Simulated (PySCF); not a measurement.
Compound: C7H11N (charge -1 and doublet state).
Z-matrix (Å and degrees, GFN2-xTB geometry), rows numbered from 1:
```
C 
C   1  1.4995
C   2  1.4501  1  121.55
C   3  1.4658  2  107.70  1  -163.12
N   4  1.4641  3  120.91  2   159.43
C   4  1.5377  3  119.67  2   -47.92
C   4  1.5032  3  107.28  2    16.38
C   7  1.5140  4  107.74  6   111.40
H   1  1.0994  2  111.14  3  -160.86
H   1  1.1147  2  114.19  3    79.29
H   1  1.0923  2  110.48  3   -41.21
H   3  1.0930  2  120.31  1    55.79
H   5  1.0189  4  107.45  3   -54.62
H   5  1.0192  4  107.57  3    59.15
H   6  1.0838  4  118.32  7   105.82
H   6  1.0809  4  118.17  7  -107.39
H   7  1.0868  4  122.11  6  -106.03
H   8  1.1159  2  113.53  1    43.28
H   8  1.1084  2  112.50  1   -76.34
```

The hyperfine couplings belong to this conformer and change with its torsions.

The species is `C1[C-](C)[CH][C@]2(C[C@@H]12)N` [radical] (charge -1).

Method used: PySCF, UKS B3LYP, pcH-1 on C H N, non-relativistic, mean-field spin-orbit, GIAO. Whether the extra electron is bound in the gas phase wasn't checked; a finite basis holds it in any case. The geometry wasn't refined by DFT: couplings that depend on bond lengths, twists or pyramidal angles can differ widely from those at the functional's own minimum, by a factor of two or more for some ions and for spin on atoms past the first row. Stability of the SCF solution: not tested.

The isotropic 13C couplings are +85.8, +44.3, +40.9, +11.1, -9.8, +7.4, -2.3 MHz. Assign them to C1; C2; C3; C4; C6; C7; C8.

```json
{"site": "C1", "a_iso (MHz)": "+44.3", "ρ(0) (bohr⁻³)": "+0.0394", "position": "1 bond from C2", "distance from C2 (Å)": "1.50", "spin population": "-0.04", "largest |T| (MHz)": "3.9"}
{"site": "C2", "a_iso (MHz)": "+85.8", "ρ(0) (bohr⁻³)": "+0.0763", "position": "largest spin population", "distance from C2 (Å)": "0.00", "spin population": "+0.43", "largest |T| (MHz)": "78.8"}
{"site": "C3", "a_iso (MHz)": "+40.9", "ρ(0) (bohr⁻³)": "+0.0363", "position": "a main spin site", "distance from C2 (Å)": "1.45", "spin population": "+0.39", "largest |T| (MHz)": "63.1"}
{"site": "C4", "a_iso (MHz)": "-9.8", "ρ(0) (bohr⁻³)": "-0.0087", "position": "1 bond from C3", "distance from C2 (Å)": "2.35", "spin population": "-0.02", "largest |T| (MHz)": "2.8"}
{"site": "C6", "a_iso (MHz)": "+11.1", "ρ(0) (bohr⁻³)": "+0.0099", "position": "2 bonds from C3", "distance from C2 (Å)": "2.89", "spin population": "+0.05", "largest |T| (MHz)": "6.7"}
{"site": "C7", "a_iso (MHz)": "+7.4", "ρ(0) (bohr⁻³)": "+0.0066", "position": "2 bonds from C2", "distance from C2 (Å)": "2.39", "spin population": "0.00", "largest |T| (MHz)": "1.9"}
{"site": "C8", "a_iso (MHz)": "-2.3", "ρ(0) (bohr⁻³)": "-0.0021", "position": "1 bond from C2", "distance from C2 (Å)": "1.51", "spin population": "-0.03", "largest |T| (MHz)": "2.2"}
```

ρ(0) is the spin density at the nucleus and T the dipolar tensor; entries for several nuclei are means. The Mulliken spin populations are largest on C2 (+0.43), C3 (+0.39), H10 (+0.10) and H18 (+0.07). Main spin sites, with 60 % or more of the largest population: C2, C3; positions count bonds from the nearest.

Examples of negative spin density at the nucleus (bohr⁻³): C4 (-0.0087) and C8 (-0.0021).

Means are taken over nuclei equivalent by connectivity, which assumes that they swap fast. The three 1H nuclei of mean +22.8 MHz run from 4.7 to 52.2 MHz in the frozen geometry.

C3, the radical centre as drawn in `C[C-]1[CH][C@@]2(N)C[C@H]2C1`, holds a spin population of +0.39 out of 1.

Time and hardware: the PySCF run behind this (19 atoms in its input) needed 2.2 min (wall time) on one thread of AMD EPYC, with a peak memory of 0.97 GiB. The host was shared, so the time is rough.
